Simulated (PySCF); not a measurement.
From one molecule to another.

First species: C₅H₇ClF₂Si₂.
InChI=1S/C5H7ClF2Si2/c6-10-5-3(9-5)1-2-4(7)8/h3-5H,9-10H2/t3-,5+/m0/s1

Second species: C6H13FSSi.
SMILES: `CC(C)S[C@@H]1C[Si@H]1CF`

Levels: PBE0/pcSseg-1 for dipole moment, HOMO energy, LUMO energy and HOMO–LUMO gap; GFN2-xTB for rotational constant A and rotational constant C. Geometries: GFN2-xTB. All species are isolated and taken at one optimised geometry, non-relativistic unless stated. Electronic properties by PySCF.

Dipoles, sizes and rotational constants follow the conformer. The torsions of the flexible species, by atom-mapped SMILES:
- `[F:1][CH:2]([F:3])[C:4]#[C:5][C@@H:6]1[SiH2:7][C@@H:8]1[SiH2:9][Cl:10]`: Si7–C8–Si9–Cl10 97°
- `[CH3:1][CH:2]([CH3:3])[S:4][C@@H:5]1[CH2:6][Si@H:7]1[CH2:8][F:9]`: C1–C2–S4–C5 165°, C2–S4–C5–C6 -67°, C6–Si7–C8–F9 -103°

| property | column X | column Y |
| --- | --- | --- |
| dipole moment | 3.71 D | 2.01 D |
| HOMO energy | -7.19 eV | -6.29 eV |
| LUMO energy | -0.78 eV | 0.07 eV |
| HOMO–LUMO gap | 6.41 eV | 6.36 eV |
| rotational constant A | 1.091 GHz | 3.591 GHz |
| rotational constant C | 0.323 GHz | 0.413 GHz |

Q: Which column belongs to which species?

A: Column X is the first species and column Y the second. The first has 17 atoms and 100 electrons, the second 22 and 88.

Q: How does each property change from the first species to the second?

A: dipole moment -1.70 D; HOMO energy +0.90 eV; LUMO energy +0.85 eV; HOMO–LUMO gap -0.05 eV; rotational constant A +2.500 GHz; rotational constant C +0.090 GHz.

On the first: The dipole matches unit charges of opposite sign 0.77 Å apart (1 e·Å = 4.8032 D).

On the second: The dipole matches unit charges of opposite sign 0.42 Å apart (1 e·Å = 4.8032 D).

Of two timed runs behind this (PBE0/pcSseg-1 NMR shielding; inputs of 17 to 22 atoms), the shorter took 45 s of wall time and the longer 98 s, on one thread of Arm Neoverse N1 or Arm Neoverse V1. The hosts were shared, so the times are rough.
